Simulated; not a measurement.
Values are calculated unless marked as measured or tabulated.
Species: Th V. Configuration: [Rn] (the NIST ground configuration).

Code: a radial shooting solver on a logarithmic mesh with Libxc functionals. Model: scalar-relativistic Kohn-Sham, r2SCAN, spin-polarised, spherical densities, finite nucleus; meta-GGA in the generalised Kohn-Sham scheme; Fermi nuclear charge, rms radius 5.7848 fm.

Energy parts (eV):
part                       energy
total                  -719313.04
kinetic                 837600.33
electron-nucleus      -1810318.74
Hartree                 265728.39
exchange-correlation    -12323.02

Orbitals (lengths in bohr, moments of r in powers of bohr):
orbital,occ.,eigenvalue (eV),<r^2>
1s,2,-110070.1,0.0002786
2s,2,-20474.56,0.004173
2p,6,-17147.49,0.003690
3s,2,-5171.204,0.02669
3p,6,-4238.664,0.02841
3d,10,-3397.851,0.02365
4s,2,-1333.668,0.1240
4p,6,-1027.581,0.1439
4d,10,-707.7619,0.1580
4f,14,-365.9324,0.1611
5s,2,-320.5929,0.5458
5p,6,-227.4143,0.6914
5d,10,-125.6067,0.9776
5f,0,-35.3197,2.484
6s,2,-79.2603,2.593
6p,6,-55.5511,3.638
7s,0,-27.2612,11.10

The highest occupied level is 6p at -55.551 eV. The density falls to 0.001 e/bohr^3 at r = 3.48 bohr. The electron density at the nucleus is 5.726e+06 e/bohr^3 (large components only).

The run behind this needed 0.29 s of wall time on one thread (processor not recorded).
